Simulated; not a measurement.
Computed with an electronic-structure code on PBE0-D4/def2-TZVP structures; ΔE is electronic, products minus reactants. CCSD(T)/CBS is the MP2 limit (def2-TZVPP, def2-QZVPP) plus CCSD(T) − MP2 in def2-TZVPP, frozen cores. This one scheme is used for every species. Functionals use def2-TZVPP. Each species was taken in one conformer, which may not be the lowest.

`BO[Si](O)(O)O` + `C=C=CN` → `BNC=C=C` + `O[Si](O)(O)O`  (ligand exchange at a B–O bond)

```tsv
level	ΔE (kcal/mol)	difference from CCSD(T)/CBS
PBE-D4	-7.0	-0.8
r2SCAN-D4	-6.1	0.1
r2SCANh-D4	-6.1	0.1
r2SCAN0-D4	-6.0	0.2
PBE	-7.2	-1.0
BHLYP	-5.2	1.0
LC-ωPBE	-6.2	0.0
RPA@PBE/def2-TZVPP	-5.1	1.1
MP2/def2-TZVPP	-6.6	-0.4
SCS-MP2/def2-QZVPP	-5.7	0.5
CCSD(T)/CBS	-6.2	0
```

Largest T1 diagnostic among the species: 0.014.

At CCSD(T), def2-SVP lies +1.3 kcal/mol from the extrapolated value and def2-TZVPP +0.0 kcal/mol. Leaving LDA and LC-ωPBE aside and taking each functional with its dispersion term where it has one, the values, not all of them listed here, spread over 2.2 kcal/mol, from PBE-D4 to BHLYP-D4. LDA lies −1.5 kcal/mol from PBE without D4. From BLYP to BHLYP (50 % exact exchange), in def2-TZVPP and without D4, ΔE moves by +0.8 kcal/mol.

CCSD(T)/CBS has its own doubt, a few kJ/mol and more with outer-core shells, so smaller differences from it don't rank the levels.

Wall times of runs on species here (9 to 11 atoms): LC-wPBE/def2-TZVPP single point (4 runs), 2.3 to 4.5 s each; PBE0-D4/def2-TZVP vibrational analysis (4 runs), 98 s to 4.1 min each. They ran on 2 to 4 threads of Arm Neoverse V1 or Arm Neoverse V2 (where recorded). Some hosts were shared, so the times are rough. The program was a development build.
